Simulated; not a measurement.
Reactions of C2H4BFO, SMILES `CB(F)C=O`.

Computed with an electronic-structure code on PBE0-D4/def2-TZVP structures; ΔE is electronic, products minus reactants. CCSD(T)/CBS adds triple-zeta CCSD(T) − MP2 to the extrapolated MP2 energy (def2 sets, frozen cores). This one scheme is used for every species, atoms too. Functionals use def2-TZVPP. No spin–orbit coupling; open shells (•) take unrestricted orbitals. Spin–orbit coupling would lower the free atoms: a little for B, C, F, O. For Se outer-core shells are correlated without core-valence functions, so the limit isn't a true one: a few kJ/mol of doubt a bond, and 10 to 20 or more in all where bonds break to atoms. Scalar relativity is left out up to krypton. Each species was taken in one conformer, which may not be the lowest. Close contacts that the SMILES don't draw, and that count in the energies: Al···F 2.01 Å in `CB(F)[NH][AlH2]`.

```csv
reaction,B2PLYP (kcal/mol),ωB97M-V (kcal/mol),CCSD(T)/CBS(def2) (kcal/mol)
`CB(F)C=O` → B• + 2 C• + F• + 4 H• + O•,904.5,913.9,907.4
`CB(F)C=O` + `CC(=O)O` → `CB(F)OC(C)=O` + `C=O`,-29.8,-29.7,-29.9
`CB(F)C=O` + H₂O → `CB(O)C=O` + H–F,-3.4,-3.7,-4.3
`CB(F)C=O` + `C=[N][AlH][NH2]` → `C=NB(C)F` + `[NH2][AlH][CH]=O`,-2.7,-3.0,-2.4
`CB(F)C=O` + `N=C[SiH3]` → `O=C/N=C\[SiH3]` + `CBF`,-6.6,-6.1,-5.5
`CB(F)C=O` → `O=CBF` + `[CH2]` (triplet),114.8,118.3,116.8
`CB(F)C=O` + `[NH2][AlH2]` → `CB(F)[NH][AlH2]` + `C=O`,-30.9,-32.0,-32.3
`CB(F)C=O` + CH₄ → `CB(C)C=O` + H–F,34.2,33.2,31.4
`CB(F)C=O` + `C=CB[SeH]` → `C=CBB(C)F` + `O=C[SeH]`,23.8,25.1,25.9
`CB(F)C=O` + `C1OC[SiH2]1` → `CBC=O` + `FC1OC[SiH2]1`,45.8,45.4,46.2
```

Largest T1 diagnostic: 0.017, for `O=C/N=C\[SiH3]`.

Wall times of runs on species here (2 to 13 atoms): PBE0-D4/def2-TZVPP single point (25 runs), 0.15 to 8 s each on 2 to 4 threads, plus one NVIDIA H100 GPU for one of the runs; PBE0-D4/def2-TZVP vibrational analysis (22 runs), 0.8 s to 5.1 min each on 2 to 4 threads. They ran on various AMD EPYC, Arm Neoverse and Intel Xeon processors (where recorded). Some hosts and some GPUs were shared, and the program was a development build.
